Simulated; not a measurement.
Born–Oppenheimer molecular dynamics of CH$_{7}$ClMgN$_{2}$ (12 atoms, charge 0, multiplicity 1). It starts from a rough guess of a transition structure, not a stationary point.

All numbers below come from an electronic-structure code, UKS PBE-D4/STO-3G.

```yaml
ensemble: NVE (velocity Verlet)
time_step: 0.5 fs
steps_asked: 150
starting_velocities_drawn_for: 300 K
seed: 138471
```

Frames 2.5 fs apart, positions in Å.

Velocities at 15.0 fs (Å/ps):

```
Mg 16.72 1.04 18.76
N -14.65 0.81 -4.30
C -5.25 4.78 -5.46
Cl 6.17 2.76 -0.93
H -19.37 2.66 -14.76
N -13.12 -11.59 -13.15
H -60.77 19.28 -37.07
H 0.93 8.61 10.54
H -18.95 -25.05 -15.40
H 9.14 2.33 -20.58
H -40.93 -17.95 -20.39
H -42.10 -19.32 -14.47
```

```xyz
12
Properties=species:S:1:pos:R:3 time_fs=15.0 energy_less_start_eV=-1.728 T=1636
Mg -1.312 0.270 -1.208
N 0.375 -0.432 -0.489
C 0.548 -1.348 0.824
Cl -3.434 -0.472 -1.337
H 0.513 0.745 -0.251
N -0.235 1.767 -0.359
H 1.204 -0.781 -1.165
H -0.155 -1.085 1.659
H 0.398 -2.457 0.666
H 1.567 -1.311 1.295
H -0.491 2.033 0.703
H 0.224 2.662 -0.813
12
Properties=species:S:1:pos:R:3 time_fs=17.5 energy_less_start_eV=-1.875 T=1747
Mg -1.272 0.273 -1.160
N 0.344 -0.440 -0.497
C 0.534 -1.338 0.808
Cl -3.417 -0.464 -1.339
H 0.457 0.773 -0.287
N -0.269 1.743 -0.390
H 1.025 -0.731 -1.228
H -0.150 -1.053 1.659
H 0.348 -2.481 0.619
H 1.581 -1.291 1.227
H -0.581 1.991 0.590
H 0.098 2.600 -0.827
12
Properties=species:S:1:pos:R:3 time_fs=20.0 energy_less_start_eV=-1.656 T=1580
Mg -1.240 0.275 -1.112
N 0.317 -0.463 -0.494
C 0.522 -1.334 0.785
Cl -3.397 -0.456 -1.341
H 0.409 0.806 -0.314
N -0.308 1.725 -0.420
H 0.895 -0.731 -1.299
H -0.139 -1.005 1.610
H 0.304 -2.407 0.572
H 1.576 -1.255 1.135
H -0.673 1.977 0.471
H -0.018 2.600 -0.852
12
Properties=species:S:1:pos:R:3 time_fs=22.5 energy_less_start_eV=-1.482 T=1445
Mg -1.220 0.273 -1.067
N 0.295 -0.497 -0.480
C 0.512 -1.328 0.752
Cl -3.373 -0.446 -1.344
H 0.407 0.798 -0.321
N -0.348 1.718 -0.455
H 0.852 -0.803 -1.382
H -0.138 -0.941 1.549
H 0.259 -2.335 0.533
H 1.569 -1.224 1.047
H -0.804 2.009 0.480
H -0.107 2.673 -0.909
12
Properties=species:S:1:pos:R:3 time_fs=25.0 energy_less_start_eV=-1.404 T=1384
Mg -1.218 0.266 -1.026
N 0.285 -0.536 -0.469
C 0.505 -1.316 0.712
Cl -3.346 -0.435 -1.346
H 0.450 0.747 -0.308
N -0.388 1.735 -0.486
H 0.815 -0.899 -1.357
H -0.145 -0.873 1.503
H 0.203 -2.372 0.505
H 1.576 -1.218 0.991
H -0.900 2.035 0.468
H -0.196 2.695 -0.944
12
Properties=species:S:1:pos:R:3 time_fs=27.5 energy_less_start_eV=-1.330 T=1327
Mg -1.232 0.253 -0.992
N 0.285 -0.573 -0.470
C 0.501 -1.309 0.676
Cl -3.317 -0.422 -1.348
H 0.489 0.681 -0.301
N -0.426 1.773 -0.508
H 0.785 -0.996 -1.244
H -0.136 -0.827 1.469
H 0.164 -2.419 0.516
H 1.586 -1.250 0.973
H -0.922 2.040 0.369
H -0.278 2.674 -0.962
12
Properties=species:S:1:pos:R:3 time_fs=30.0 energy_less_start_eV=-1.421 T=1397
Mg -1.261 0.236 -0.962
N 0.289 -0.600 -0.481
C 0.497 -1.318 0.659
Cl -3.285 -0.410 -1.349
H 0.491 0.620 -0.328
N -0.458 1.815 -0.524
H 0.831 -1.118 -1.200
H -0.100 -0.821 1.449
H 0.163 -2.387 0.571
H 1.574 -1.314 0.981
H -0.940 2.068 0.322
H -0.333 2.714 -1.023
12
Properties=species:S:1:pos:R:3 time_fs=32.5 energy_less_start_eV=-1.557 T=1504
Mg -1.300 0.217 -0.938
N 0.300 -0.617 -0.511
C 0.497 -1.341 0.668
Cl -3.252 -0.397 -1.351
H 0.471 0.581 -0.391
N -0.482 1.855 -0.543
H 0.915 -1.209 -1.222
H -0.057 -0.839 1.466
H 0.166 -2.347 0.640
H 1.548 -1.393 1.004
H -0.989 2.153 0.388
H -0.369 2.780 -1.107
12
Properties=species:S:1:pos:R:3 time_fs=35.0 energy_less_start_eV=-1.791 T=1683
Mg -1.346 0.200 -0.916
N 0.319 -0.634 -0.558
C 0.501 -1.365 0.700
Cl -3.221 -0.385 -1.353
H 0.464 0.579 -0.467
N -0.504 1.894 -0.557
H 0.949 -1.189 -1.227
H -0.028 -0.853 1.526
H 0.122 -2.407 0.692
H 1.546 -1.467 1.034
H -0.981 2.249 0.398
H -0.412 2.780 -1.153
12
Properties=species:S:1:pos:R:3 time_fs=37.5 energy_less_start_eV=-1.496 T=1456
Mg -1.390 0.186 -0.895
N 0.342 -0.651 -0.609
C 0.506 -1.392 0.742
Cl -3.194 -0.374 -1.355
H 0.474 0.602 -0.535
N -0.526 1.929 -0.564
H 0.969 -1.110 -1.250
H -0.005 -0.860 1.590
H 0.059 -2.475 0.719
H 1.575 -1.527 1.059
H -0.899 2.332 0.312
H -0.458 2.744 -1.183
12
Properties=species:S:1:pos:R:3 time_fs=40.0 energy_less_start_eV=-1.073 T=1127
Mg -1.425 0.178 -0.874
N 0.360 -0.660 -0.649
C 0.509 -1.424 0.784
Cl -3.175 -0.366 -1.360
H 0.482 0.624 -0.578
N -0.546 1.948 -0.571
H 1.059 -1.065 -1.356
H 0.020 -0.863 1.619
H 0.024 -2.448 0.729
H 1.592 -1.572 1.067
H -0.809 2.441 0.281
H -0.495 2.740 -1.264
12
Properties=species:S:1:pos:R:3 time_fs=42.5 energy_less_start_eV=-0.466 T=661
Mg -1.446 0.178 -0.849
N 0.377 -0.663 -0.679
C 0.515 -1.454 0.817
Cl -3.166 -0.361 -1.367
H 0.481 0.625 -0.587
N -0.564 1.952 -0.583
H 1.137 -1.024 -1.433
H 0.046 -0.855 1.616
H 0.003 -2.384 0.728
H 1.581 -1.610 1.060
H -0.726 2.577 0.334
H -0.526 2.719 -1.364
```

Of the whole run (75 fs, mean temperature of the second half 1171 K): The conserved energy stayed within 0.43 meV per atom of its start (net change -0.23 meV per atom), so the integration is sound. The system heated up, since it started high on the potential surface and ran downhill. A run of 0.075 ps of so small a system gives no equilibrium averages. The orbitals stay closed-shell, which can raise the energy where a bond breaks towards radicals; this wasn't checked here. Limits of this set-up: minimal basis.

Run time: 9.4 min on 1 thread of Arm Neoverse V2, with other jobs on the host, peak memory 0.12 GiB.
